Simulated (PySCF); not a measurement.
CH₃Cl₂Sb, SMILES [Sb]([CH3])([Cl])[Cl].

Geometry optimised at B3LYP-D3(BJ)/def2-SVP. The geometry has at least one imaginary mode, so it is a saddle point at that level. The structure was generated by enumeration; whether it is a known compound was not checked. The def2 effective core potentials stand for the cores of Sb; spin–orbit coupling is left out.

All values below come from TDDFT-PBE/def2-SVPD run with PySCF.

Vertical excitations. Gas-phase values at a fixed geometry. State labels are in the subgroup Cs.

Computed excitation energies, oscillator strengths and character:
```
state  symmetry  energy (eV)  λ (nm)      f                                              main pairs
-----  --------  -----------  ------  -----  ------------------------------------------------------
S1           A'         4.23     293  0.021                                          HOMO→LUMO 97 %
S2           A"         4.32     287  0.016                                        HOMO→LUMO+1 94 %
S3           A"         5.02     247  0.000                                        HOMO−2→LUMO 86 %
S4           A'         5.02     247  0.003                                      HOMO−1→LUMO+1 91 %
S5           A'         5.10     243  0.005                                      HOMO−2→LUMO+1 94 %
S6           A"         5.11     243  0.011  HOMO−1→LUMO 71 %, HOMO−3→LUMO+1 15 %, HOMO−2→LUMO 13 %
S7           A'         5.24     237  0.013                                        HOMO−3→LUMO 90 %
S8           A"         5.56     223  0.073                    HOMO−3→LUMO+1 72 %, HOMO−1→LUMO 12 %
S9           A'         5.86     212  0.016                                        HOMO−4→LUMO 87 %
S10          A"         5.95     208  0.011                                      HOMO−4→LUMO+1 97 %
T1           A'         3.68     337      0                                          HOMO→LUMO 99 %
T2           A"         3.74     332      0                                        HOMO→LUMO+1 99 %
T3           A"         4.62     268      0                                        HOMO−1→LUMO 99 %
T4           A'         4.77     260      0                                      HOMO−1→LUMO+1 98 %
```
Triplets are in the Tamm–Dancoff approximation, which puts them higher than full response would, so one can lie above its singlet here.
